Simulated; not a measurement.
A set of 12 reactions (redistribution), with CCSD(T)/CBS values in kJ/mol:

```json
{"reaction": "`[AlH2][B]1CC1` + `CC[O][AlH2]` → `[AlH2][O]B1CC1` + `C[CH2][AlH2]`", "ΔE": "-194.7"}
{"reaction": "`Cl[CH2][AlH][Cl]` + `C[O][Cd][OH]` → `C[O][AlH][CH2]Cl` + `[OH][Cd][Cl]`", "ΔE": "-89.7"}
{"reaction": "`Br[SiH]1CC1` + `O[Si]Cl` → `Cl[SiH]1CC1` + `O[Si]Br`", "ΔE": "1.2"}
{"reaction": "`C[O][Ge]([OH])([SiH3])[Cl]` + `[CH3][Ge]([OH])([OH])[F]` → `C[O][Ge]([OH])([F])[Cl]` + `[CH3][Ge]([OH])([OH])[SiH3]`", "ΔE": "34.2"}
{"reaction": "`[F][Sn]([F])([SiH3])[Cl]` + `FB(Cl)Br` → `[F][Sn]([F])([Cl])[Cl]` + `FB([SiH3])Br`", "ΔE": "68.4"}
{"reaction": "`[AlH2][SiH]([SiH3])[SiH3]` + `C[CH2][GeH2][Cl]` → `[AlH2][SiH]([SiH3])Cl` + `C[CH2][GeH2][SiH3]`", "ΔE": "-3.2"}
{"reaction": "`C#C[SiH2]B(C)F` + `BO` → `BB(C)F` + `C#C[SiH2]O`", "ΔE": "52.5"}
{"reaction": "`C=[C](F)[SnH2][CH3]` + `CCOBO` → `CC[O][SnH2][CH3]` + `C=C(F)BO`", "ΔE": "67.8"}
{"reaction": "`[AlH2][B]1CC1` + `BNCS` → `BB1CC1` + `[AlH2][NH]CS`", "ΔE": "27.1"}
{"reaction": "`P[SiH2][SeH]` + `C[O][Ge]([F])([F])[O]C` → `C[O][Ge]([F])([F])[SeH]` + `CO[SiH2]P`", "ΔE": "-47.3"}
{"reaction": "`[SiH]S` + `N[SiH](Br)CO` → `S[Si]Br` + `N[SiH2]CO`", "ΔE": "-12.6"}
{"reaction": "`CBO[SiH2]F` + `CC[SiH2]C` → `CB[SiH2]CC` + `CO[SiH2]F`", "ΔE": "260.0"}
```

Isolated molecules relaxed with PBE0-D4/def2-TZVP; ΔE leaves out vibrations. CCSD(T)/CBS adds triple-zeta CCSD(T) − MP2 to the extrapolated MP2 energy (def2 sets, frozen cores). This one scheme is used for every species. Functionals use def2-TZVPP. B3LYP here is the variant with VWN-RPA as its local correlation; programs differ in this. Elements past krypton have def2 core potentials. For Br, Cd, Ge, Se, Sn outer-core shells are correlated without core-valence functions, which leaves a few kJ/mol of doubt a bond. Scalar relativity is left out up to krypton. One conformer a species, not always the lowest. Close contacts that the SMILES don't draw, and that count in the energies: Al···Cl 2.46 Å in `Cl[CH2][AlH][Cl]`; Cl···Al 2.55 Å in `C[O][AlH][CH2]Cl`.

Problem. Give the mean, mean absolute and largest difference (level minus CCSD(T)/CBS, kJ/mol) for: PBE-D4, r2SCAN-D4, PBE0-D4, B3LYP-D4, ωB97X-V, PBE, r2SCAN, PBE0, B3LYP, SCS-MP2/def2-TZVPP, CCSD/def2-TZVPP, MP2/def2-QZVPP, SCS-MP2/def2-QZVPP, MP2/CBS(def2). (An estimate is asked.)

Solution. Computed: 
```
             level  mean  mean absolute  largest
            PBE-D4   1.7            7.3     17.1
         r2SCAN-D4   0.2            3.9    -10.9
           PBE0-D4   1.6            4.2     10.0
          B3LYP-D4  -1.3            3.5     -9.5
           ωB97X-V   0.2            2.3     -7.9
               PBE   1.3            7.1    -14.7
            r2SCAN   0.1            3.9    -10.7
              PBE0   1.2            4.2     -8.4
             B3LYP  -1.9            3.3    -10.4
SCS-MP2/def2-TZVPP   0.8            2.4      4.2
   CCSD/def2-TZVPP   1.0            2.2      6.3
    MP2/def2-QZVPP   0.8            3.6     11.1
SCS-MP2/def2-QZVPP  -0.3            1.9      5.4
     MP2/CBS(def2)   0.3            3.6     11.3
```

The largest T1 diagnostic in the set is 0.017, for `C[O][Cd][OH]` (customary mark 0.02).

CCSD(T)/CBS is a level of theory with its own doubt, and the functionals carry their triple-zeta basis error, so these figures describe this set and don't rank the functionals.

Wall-clock times of runs on species here (4 to 16 atoms): PBE-D4/def2-TZVPP single point (47 runs), 0.75 to 16 s each on 2 to 4 threads, plus one NVIDIA H100 GPU for 6 of the runs; B3LYP-D4/def2-TZVPP single point (47 runs), 0.85 to 24 s each on 2 to 4 threads, plus one NVIDIA H100 GPU for 6 of the runs; wB97X-V/def2-TZVPP single point (47 runs), 2.3 to 22 s each on 2 to 4 threads, plus one NVIDIA H100 GPU for 6 of the runs; MP2/def2-QZVPP single point (44 runs), 4.4 to 55 s each on 2 to 4 threads, plus one NVIDIA H100 GPU for 8 of the runs; CCSD(T)/def2-QZVPP single point (3 runs), 27 to 39 s each on 2 threads; PBE0-D4/def2-TZVP vibrational analysis (30 runs), 13 s to 4.3 min each on 2 to 4 threads, plus one NVIDIA H100 GPU for one of the runs. They ran on various AMD EPYC, Arm Neoverse and Intel Xeon processors (where recorded). Some hosts and some GPUs were shared, and the program was a development build.
